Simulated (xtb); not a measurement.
xtb input (GFN2-xTB):

```bash
xtb mol.xyz --gfn 2 --ohess tight --chrg -1 --uhf 1
```
mol.xyz:
```
5

Sn     0.01234502     0.03656904     0.01444565
H     -1.04898911     1.11174315    -0.52976993
H      0.22421314    -1.12890587    -1.22185588
H     -0.59791163    -0.76348796     1.32489571
H      1.40810085     0.70012401     0.37490047
```

Output:

```
           -------------------------------------------------
          |                Calculation Setup                |
           -------------------------------------------------

           -------------------------------------------------
          |                 G F N 2 - x T B                 |
           -------------------------------------------------

        Reference                      10.1021/acs.jctc.8b01176
      * Hamiltonian:
        H0-scaling (s, p, d)           1.850000    2.230000    2.230000
        zeta-weighting                 0.500000
      * Dispersion:
        s8                             2.700000
        a1                             0.520000
        a2                             5.000000
        s9                             5.000000
      * Repulsion:
        kExp                           1.500000    1.000000
        rExp                           1.000000
      * Coulomb:
        alpha                          2.000000
        third order                    shell-resolved
        anisotropic                    true
        a3                             3.000000
        a5                             4.000000
        cn-shift                       1.200000
        cn-exp                         4.000000
        max-rad                        5.000000

          ...................................................
          :                      SETUP                      :
          :.................................................:
          :  # basis functions                  14          :
          :  # atomic orbitals                  13          :
          :  # shells                            7          :
          :  # electrons                         9          :
          :  max. iterations                   250          :
          :  Hamiltonian                  GFN2-xTB          :
          :  restarted?                      false          :
          :  GBSA solvation                  false          :
          :  PC potential                    false          :
          :  electronic temp.          300.0000000     K    :
          :  accuracy                    1.0000000          :
          :  -> integral cutoff          0.2500000E+02      :
          :  -> integral neglect         0.1000000E-07      :
          :  -> SCF convergence          0.1000000E-05 Eh   :
          :  -> wf. convergence          0.1000000E-03 e    :
          :  Broyden damping             0.4000000          :
          :  net charge                         -1          :
          :  unpaired electrons                  1          :
          ...................................................

 iter      E             dE          RMSdq      gap      omega  full diag
   1     -3.8421592 -0.384216E+01  0.727E+00    2.29       0.0  T
   2     -3.9397641 -0.976048E-01  0.266E+01    0.27       1.0  T
   3     -3.9947749 -0.550108E-01  0.247E+01    0.30       1.0  T
   4     -4.0090634 -0.142885E-01  0.219E+01    0.31       1.0  T
   5     -4.0607746 -0.517112E-01  0.243E+01    1.08       1.0  T
   6     -4.0834619 -0.226874E-01  0.183E+01    0.69       1.0  T
[...]
Writing topology from bond orders to xtbtopo.mol

molecular dipole:
                 x           y           z       tot (Debye)
Molecule has the following symmetry elements: 4*(C3) 3*(C2) 3*(S4) 6*(sigma)
It seems to be the Td point group
 q only:        0.000       0.018       0.016
   full:        0.000       0.018       0.018       0.066
molecular quadrupole (traceless):
                xx          xy          yy          xz          yz          zz
 q only:        0.014      -0.042      -0.031       0.002       0.031       0.017
  q+dip:        0.013      -0.039      -0.030       0.001       0.029       0.016
   full:        0.020      -0.056      -0.046       0.001       0.043       0.026

           -------------------------------------------------
          |                Geometry Summary                 |
           -------------------------------------------------

      molecular mass/u    :      122.7418756
   center of mass at/Å    :       -0.0005970      -0.0082525      -0.0060381
  moments of inertia/u·Å² :        0.1500592E+02   0.1504303E+02   0.1505603E+02
rotational constants/cm⁻¹ :        0.1123399E+01   0.1120627E+01   0.1119660E+01

           -------------------------------------------------
          |               Frequency Printout                |
           -------------------------------------------------
 projected vibrational frequencies (cm⁻¹)
eigval :       -0.00    -0.00    -0.00    -0.00     0.00     0.00
eigval :      220.58   221.35   249.76   250.13   250.22   803.91
eigval :      804.81   806.03   912.89
 reduced masses (amu)
   1:  5.57   2: 70.35   3: 13.76   4:106.62   5:105.55   6: 45.70   7:  1.01   8:  1.01
   9:  3.27  10:  3.27  11:  3.27  12:  2.62  13:  2.61  14:  2.61  15:  1.01
 IR intensities (km·mol⁻¹)
   1:  0.32   2:  4.82   3:  0.91   4:  7.36   5:  7.28   6:  3.15   7:  0.09   8:  0.06
   9:592.53  10:592.35  11:592.72  12:503.32  13:502.42  14:503.60  15:  0.11
 Raman intensities (Ä⁴*amu⁻¹)
   1:  0.00   2:  0.00   3:  0.00   4:  0.00   5:  0.00   6:  0.00   7:  0.00   8:  0.00
   9:  0.00  10:  0.00  11:  0.00  12:  0.00  13:  0.00  14:  0.00  15:  0.00
 output can be read by thermo (or use thermo option).
 writing <g98.out> molden fake output.
 recommended (thermochemical) frequency scaling factor: 1.0
           -------------------------------------------------
          |             Thermodynamic Functions             |
           -------------------------------------------------

td  symmetry found (for desy threshold:  0.10E+00) used in thermo

          ...................................................
          :                      SETUP                      :
          :.................................................:
          :  # frequencies                           9      :
          :  # imaginary freq.                       0      :
          :  linear?                             false      :
          :  only rotor calc.                    false      :
          :  symmetry                               td      :
          :  rotational number                      12      :
          :  scaling factor                  1.0000000      :
          :  rotor cutoff                   50.0000000 cm⁻¹ :
          :  imag. cutoff                  -20.0000000 cm⁻¹ :
          :.................................................:

    mode    ω/cm⁻¹     T·S(HO)/kcal·mol⁻¹    T·S(FR)/kcal·mol⁻¹   T·S(vib)
   ------------------------------------------------------------------------
       1    220.58    -0.58267 ( 99.74%)    -0.61535 (  0.26%)    -0.58276
       2    221.35    -0.58081 ( 99.74%)    -0.61433 (  0.26%)    -0.58090
       3    249.76    -0.51649 ( 99.84%)    -0.57873 (  0.16%)    -0.51658
       4    250.13    -0.51570 ( 99.84%)    -0.57829 (  0.16%)    -0.51580
       5    250.22    -0.51551 ( 99.84%)    -0.57818 (  0.16%)    -0.51561
   ------------------------------------------------------------------------

   temp. (K)  partition function   enthalpy   heat capacity  entropy
                                   cal/mol     cal/K/mol   cal/K/mol   J/K/mol
 298.15  VIB   7.28                 1756.380     11.309      9.838
         ROT   371.                  888.752      2.981     14.739
         INT  0.270E+04             2645.133     14.290     24.576
Note: The following floating-point exceptions are signalling: IEEE_UNDERFLOW_FLAG IEEE_DENORMAL
normal termination of xtb
         TR   0.132E+28             1481.254      4.968     40.311
         TOT                        4126.3865    19.2585    64.8870   271.4871

       T/K    H(0)-H(T)+PV         H(T)/Eh          T*S/Eh         G(T)/Eh
   ------------------------------------------------------------------------
    298.15    0.657582E-02    0.168724E-01    0.308299E-01   -0.139575E-01
   ------------------------------------------------------------------------

         :::::::::::::::::::::::::::::::::::::::::::::::::::::
         ::                  THERMODYNAMIC                  ::
         :::::::::::::::::::::::::::::::::::::::::::::::::::::
         :: total free energy          -4.317910141662 Eh   ::
         ::.................................................::
         :: total energy               -4.303952657980 Eh   ::
         :: zero point energy           0.010296591087 Eh   ::
         :: G(RRHO) w/o ZPVE           -0.024254074769 Eh   ::
         :: G(RRHO) contrib.           -0.013957483682 Eh   ::
         :::::::::::::::::::::::::::::::::::::::::::::::::::::

optimized geometry written to: xtbopt.xyz

           -------------------------------------------------
          | TOTAL ENERGY               -4.303952657980 Eh   |
          | TOTAL ENTHALPY             -4.287080251490 Eh   |
          | TOTAL FREE ENERGY          -4.317910141662 Eh   |
          | GRADIENT NORM               0.000097756639 Eh/α |
          | HOMO-LUMO GAP               4.418813372681 eV   |
           -------------------------------------------------

------------------------------------------------------------------------
------------------------------------------------------------------------
 total:
 SCF:
 ANC optimizer:
 analytical hessian:
```
